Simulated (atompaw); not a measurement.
# Scattering properties, PAW (atompaw) potential for hafnium

- Element: hafnium (Hf)
- Generator: atompaw 4.2.0.5
- Type: PAW
- Functional: PBE
- Relativity: scalar-relativistic
- Frozen core: [Kr] 4d10 4f14 5s2
- Valence charge: 10
- Reference configuration: 5p6 5d2 6s2 6p0
- Partial waves: 6s (bound): rc 3.00 bohr; 6s channel at 1.8 Ry: rc 3.00 bohr; 5p (bound): rc 1.45 bohr; 6p (bound, empty): rc 3.00 bohr; 5d (bound): rc 3.00 bohr; 5d channel at 0.25 Ry: rc 3.00 bohr
- Local potential: bessel scheme, radius 2.75 bohr
- Core correction: smooth core density matched at 1.95 bohr
- Augmentation charge: sinc compensation charge, radius 2.30 bohr; PAW radius 3.00 bohr; waves and projectors: custom polynom2 7 10 vanderbiltortho

The phase is arctan(r·u′/u) with u = r·R(r), unwrapped; energies in Ry, scanned from -5 to 5 Ry. A pole is an energy at which the radial function vanishes at the test radius. The pseudo phase is shifted by a multiple of π to meet the all-electron one at the reference energy, and phase errors are pseudo minus all-electron; the curves can meet again beyond the range given. Levels narrower than the energy grid can be missing from the lists of poles.

**Question.** For each channel, where are the poles, and over which energies does the pseudopotential scatter like the atom?

**Answer.**

```json
{"channel": "s", "radius (bohr)": "3.00", "reference energy (Ry)": "-0.38", "poles, all-electron": "-4.91, 1.37", "poles, pseudo": "1.36, 4.20", "unbroken range about the reference energy with phases within 0.05 rad": "-4.9 to 3.3", "phase error 1 Ry above the reference energy (rad)": "-0.001"}
{"channel": "p", "radius (bohr)": "3.00", "reference energy (Ry)": "-0.10", "poles, all-electron": "-2.56, 2.67", "poles, pseudo": "-2.57, 2.42", "unbroken range about the reference energy with phases within 0.05 rad": "below 3.5", "phase error 1 Ry above the reference energy (rad)": "-0.025"}
{"channel": "d", "radius (bohr)": "3.00", "reference energy (Ry)": "-0.20", "poles, all-electron": "0.28, 5.00", "poles, pseudo": "0.28", "unbroken range about the reference energy with phases within 0.05 rad": "below 1.8", "phase error 1 Ry above the reference energy (rad)": "+0.001"}
```

Phases in the d channel:

| E (Ry) | all-electron | pseudo |
| --- | --- | --- |
| -5.00 | 1.420 | 1.422 |
| -4.52 | 1.412 | 1.414 |
| -4.04 | 1.402 | 1.404 |
| -3.56 | 1.391 | 1.393 |
| -3.08 | 1.376 | 1.378 |
| -2.60 | 1.357 | 1.359 |
| -2.12 | 1.331 | 1.332 |
| -1.64 | 1.290 | 1.291 |
| -1.16 | 1.214 | 1.215 |
| -0.68 | 0.989 | 0.990 |
| -0.20 | -0.809 | -0.809 |
| 0.28 | -1.571 | -1.571 |
| 0.76 | -1.738 | -1.738 |
| 1.24 | -1.881 | -1.875 |
| 1.72 | -2.142 | -2.101 |
| 2.20 | -3.006 | -2.718 |
| 2.68 | -4.112 | -3.835 |
| 3.16 | -4.437 | -4.297 |
| 3.64 | -4.564 | -4.467 |
| 4.12 | -4.634 | -4.552 |
| 4.60 | -4.681 | -4.605 |

Run time: the atompaw run behind this needed 24 s of wall time on one thread (processor not recorded).
